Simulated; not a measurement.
Basis sets compared for GaEt2H (C4H11Ga). Charge 0, multiplicity 1. Geometry PBE-D4/def2-SVP. The program on 2 threads of AMD EPYC 7R13 on a shared host; times are rough, and most runs start from earlier orbitals.

```xyz
16

Ga    0.3107    0.0270   -0.2852
C     0.4788    1.0273    1.4315
C     1.8942    1.4764    1.8154
H     0.0142    0.4165    2.2373
H    -0.1959    1.9093    1.3244
H     1.9086    2.0804    2.7490
H     2.5709    0.6120    1.9807
H     2.3605    2.0944    1.0196
C    -1.3026   -1.0701   -0.6967
C    -1.4949   -1.4634   -2.1666
H    -2.1948   -0.5368   -0.2993
H    -1.2122   -1.9790   -0.0564
H    -2.3787   -2.1213   -2.3172
H    -1.6404   -0.5748   -2.8160
H    -0.6126   -2.0055   -2.5670
H     1.4941    0.1076   -1.3533
```

The 6-31G sets use Cartesian d functions.

Binding counts from free atoms (Ga doublet, C triplet, H doublet) in the same basis, without a counterpoise term.

```json
{"level": "HF/STO-3G", "functions": "49", "energy (Eh)": "-2056.8971", "HOMO (eV)": "-6.68", "LUMO (eV)": "5.18", "binding per atom (eV)": "–", "wall time": "0.4 s"}
{"level": "HF/6-31G", "functions": "87", "energy (Eh)": "-2080.7186", "HOMO (eV)": "-9.75", "LUMO (eV)": "1.66", "binding per atom (eV)": "2.77", "wall time": "0.95 s"}
{"level": "PBE-D4/def2-SVP", "functions": "143", "energy (Eh)": "-2083.0023", "HOMO (eV)": "-5.81", "LUMO (eV)": "-1.75", "binding per atom (eV)": "3.82", "wall time": "2 s"}
{"level": "PBE-D4/def2-TZVP", "functions": "238", "energy (Eh)": "-2083.4241", "HOMO (eV)": "-5.87", "LUMO (eV)": "-1.81", "binding per atom (eV)": "3.79", "wall time": "3.1 s"}
{"level": "PBE0-D4/def2-SVP", "functions": "143", "energy (Eh)": "-2083.0809", "HOMO (eV)": "-7.03", "LUMO (eV)": "-0.96", "binding per atom (eV)": "3.79", "wall time": "2.6 s"}
{"level": "PBE0-D4/def2-TZVP (with forces)", "functions": "238", "energy (Eh)": "-2083.4955", "HOMO (eV)": "-7.04", "LUMO (eV)": "-1.00", "binding per atom (eV)": "3.76", "wall time": "8 s"}
{"level": "CAM-B3LYP-D4/def2-TZVP", "functions": "238", "energy (Eh)": "-2083.9699", "HOMO (eV)": "-8.36", "LUMO (eV)": "-0.14", "binding per atom (eV)": "3.76", "wall time": "6.5 s"}
```

Estimate the rows for PBE-D4/def2-TZVPD, PBE0-D4/def2-TZVPD, CAM-B3LYP-D4/def2-TZVPD.


```
                  level  functions  energy (Eh)  HOMO (eV)  LUMO (eV)  binding per atom (eV)  wall time
      PBE-D4/def2-TZVPD        301   -2083.4252      -5.88      -1.84                   3.79      4.5 s
     PBE0-D4/def2-TZVPD        301   -2083.4964      -7.04      -1.03                   3.76      2.1 s
CAM-B3LYP-D4/def2-TZVPD        301   -2083.9709      -8.36      -0.18                   3.76      3.2 s
```
